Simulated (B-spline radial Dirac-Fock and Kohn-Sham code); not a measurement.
## Ac³⁸⁺: scattering cross sections and density moments

System: Ac³⁸⁺, [Kr] 4d10 4f5.

Input of the calculation (task.json; shells as n, l, electrons):

```json
{"items": [{
  "Z": 89,
  "q": 38,
  "cfg": [[1, 0, 2], [2, 0, 2], [2, 1, 6], [3, 0, 2], [3, 1, 6], [3, 2, 10], [4, 0, 2], [4, 1, 6], [4, 2, 10], [4, 3, 5]],
  "A": 227,
  "rrms": 5.6697,
  "do": ["scatter"],
  "s": [0.0, 0.03, 0.04, 0.05, 0.07, 0.09, 0.11, 0.14, 0.17, 0.22, 0.28, 0.35, 0.44, 0.56, 0.71, 0.89, 1.13, 1.43, 1.81, 2.29, 2.9, 3.66, 4.63],
  "pz": [0, 0.1, 0.14, 0.21, 0.3, 0.44, 0.64, 0.92, 1.3, 1.9, 2.8, 4.1, 5.9, 8.5, 12.0, 18.0, 26.0, 37.0, 54.0, 79.0, 110.0],
  "hv_scatter": [2000, 8047.8, 10000, 17479.3, 20000, 30000, 50000, 1000000]
}]}
```

Run with: `python xray_run.py task.json out`

These are calculated numbers from a radial finite-basis atomic code; the model is Dirac-Fock orbitals of the configuration average with a finite nucleus.

- Sum of ⟨r⟩: 10.95 bohr
- Sum of ⟨r²⟩: 3.508 bohr²
- Sum of ⟨1/r⟩: 686.72 per bohr
- Langevin diamagnetic susceptibility: -2.78 × 10⁻⁶ cm³/mol
- Lamb shielding (α²/3)Σ⟨1/r⟩: 12190 ppm

Coherent scattering is the Thomson cross section weighted by f₀², without anomalous dispersion; incoherent scattering is Klein-Nishina weighted by S. The Lamb formula is the non-relativistic shielding expression. Electron correlation is left out. A dash stands where the photon energy is too low for the impulse approximation behind that column.

```
hν (keV)  coherent (b)  incoherent (b)  incoherent per electron (b)
       2          1708               –                            –
  8.0478          1421               –                            –
      10          1292               –                            –
 17.4793         849.4           6.802                        0.133
      20         739.3           7.882                        0.155
      30         463.7           11.40                        0.224
      50         236.3           15.51                        0.304
    1000         1.212           10.57                        0.207
```

Incoherent scattering overtakes coherent scattering between 50 and 1000 keV.
